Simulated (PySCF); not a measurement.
Bi(CH3)2Br3 at several levels of theory

Computed with PySCF 2.14.0 (density fitting, no spin-orbit coupling) at the geometry relaxed with PBE0:

```xyz
12
Bi(CH3)2Br3 (singlet)
Bi    0.0000    0.0000    0.0000
C     0.0000    0.0000    2.2457
H    -1.0608    0.0000    2.5203
H     0.5304   -0.9186    2.5203
H     0.5304    0.9187    2.5203
C     0.0000    0.0000   -2.2457
H    -1.0608    0.0000   -2.5203
H     0.5304    0.9187   -2.5203
H     0.5304   -0.9186   -2.5203
Br    2.6814    0.0000    0.0000
Br   -1.3407    2.3221    0.0000
Br   -1.3407   -2.3221    0.0000
```

```
level                                                            basis    state  HOMO (eV)  gap (eV)  charge on Bi1 (e)  dipole about the centre of mass (D)  largest force component (eV/Å)
 PBE0      Bi def2-SVP with ECP60, C def2-SVP, H def2-SVP, Br def2-SVP  singlet      -7.83      4.15               0.81                                 0.00                            0.08
TPSSh                                                         the same  singlet      -7.31      3.27               0.80                                 0.00                            0.30
   HF                                                         the same  singlet      -9.86      9.58               1.12                                 0.00                            0.43
M06-L                                                         the same  singlet      -7.05      2.73               1.01                                 0.01                            0.23
 PBE0  Bi def2-TZVP with ECP60, C def2-TZVP, H def2-TZVP, Br def2-TZVP  singlet      -7.89      4.17               0.91                                 0.00                            0.30
```

Charges are Mulliken's, which hang on the basis. The relaxation used the grid (50, 194), these runs (75, 302) or, all-electron (x2c bases, spin-free X2C Hamiltonian), (99, 590).

Task: What does BP86 with Bi def2-SVP with ECP60, C def2-SVP, H def2-SVP, Br def2-SVP give here?

Result: state singlet, HOMO (eV) -6.81, gap (eV) 2.37, charge on Bi1 (e) 0.68, dipole about the centre of mass (D) 0.00, largest force component (eV/Å) 0.28. Time: 18 s on 4 threads of Intel(R) Xeon(R) 6975P-C (Granite Rapids), on a shared host, from an already converged density.

In the first row's basis the gap widens with exact exchange: 2.4 to 2.7 eV for BP86, M06-L (none); 3.3 to 4.2 eV for TPSSh, PBE0 (a fixed share); 9.6 eV for Hartree–Fock (rising or full at long range).

No frequency check is given that shows the relaxed geometry to be a minimum.
